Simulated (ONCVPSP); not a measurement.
# astatine (At): ONCV pseudisation with PBE, scalar-relativistic reference atom.

The input file (ONCVPSP 4.0.1):

```
# ATOM AND REFERENCE CONFIGURATION
# atsym  z   nc   nv     iexc    psfile
  At 85.00   10    5        4      upf
#
#   n    l    f
    1    0    2.00
    2    0    2.00
    2    1    6.00
    3    0    2.00
    3    1    6.00
    3    2   10.00
    4    0    2.00
    4    1    6.00
    4    2   10.00
    4    3   14.00
    5    0    2.00
    5    1    6.00
    5    2   10.00
    6    0    1.00
    6    1    6.00
#
# PSEUDOPOTENTIAL AND OPTIMIZATION
# lmax
    2
#
#   l,   rc,      ep,       ncon, nbas, qcut
    0    1.25    0.00    4    8   12.30
    1    1.30    0.00    5    8   11.70
    2    1.85    0.00    5   10    9.10
#
# LOCAL POTENTIAL
# lloc, lpopt,  rc(5),   dvloc0
    4    3    1.20    0.00
#
# VANDERBILT-KLEINMAN-BYLANDER PROJECTORs
# l, nproj, debl
    0    2    3.30
    1    2    1.80
    2    3    0.40
#
# MODEL CORE CHARGE
# icmod, fcfact, rcfact
    0    0.00    0.00
#
# LOG DERIVATIVE ANALYSIS
# epsh1, epsh2, depsh
   -8.00    5.00    0.04
#
# OUTPUT GRID
# rlmax, drl
    6.00    0.01
#
# TEST CONFIGURATIONS
# ncnf
    4
# nvcnf
#   n    l    f
    5
    5    0    2.00
    5    1    6.00
    5    2   10.00
    6    0    2.00
    6    1    5.00
#
    5
    5    0    2.00
    5    1    6.00
    5    2   10.00
    6    0    2.00
    6    1    4.00
#
    5
    5    0    2.00
    5    1    6.00
    5    2   10.00
    6    0    2.00
    6    1    3.00
#
    5
    5    0    1.00
    5    1    6.00
    5    2   10.00
    6    0    2.00
    6    1    5.00
#
```

Command:

```bash
oncvpsp.x < At.dat > At.out
```

Resulting log (shortened: citation, most of the input echo, consistency checks and plot data are left out):

```
[... start of the log left out ...]
         0.00001     0.00027       34.75

Calculating optimized projector #   3

 for l=   2

    Fraction of norm inside rc  0.051308
    Optimizing pswf for qcut=   9.10 a_B^-1,  ecut=  41.40 Ha
    Residual kinetic energy error=  9.63D-08 Ha

    Energy error per electron        Cutoff
         Ha          eV             Ha
         0.01000     0.27211       18.25
         0.00100     0.02721       24.76
         0.00010     0.00272       30.21
         0.00001     0.00027       34.66

Construct Vanderbilt / Kleinmman-Bylander projectors

B matrix Hermiticity error, ll=   0
   1   2    2.0632E-03

  Orthonormal projector coefficients  2.5579E+01 -3.9335E-01

B matrix Hermiticity error, ll=   1
   1   2    8.8875E-04

  Orthonormal projector coefficients  1.1534E+01 -1.2902E-01

B matrix Hermiticity error, ll=   2
   1   2    2.2711E-04
   1   3   -2.4420E-04
   2   3    1.4890E-05

  Orthonormal projector coefficients  7.8628E+00  2.5781E+00  7.6406E-01
oncvpsp: lschvkbb ERROR   2   0 100
```

The run stopped because the bound-state solver with the separable projectors failed.

The run took about 1.8 s on one core of a shared server CPU.
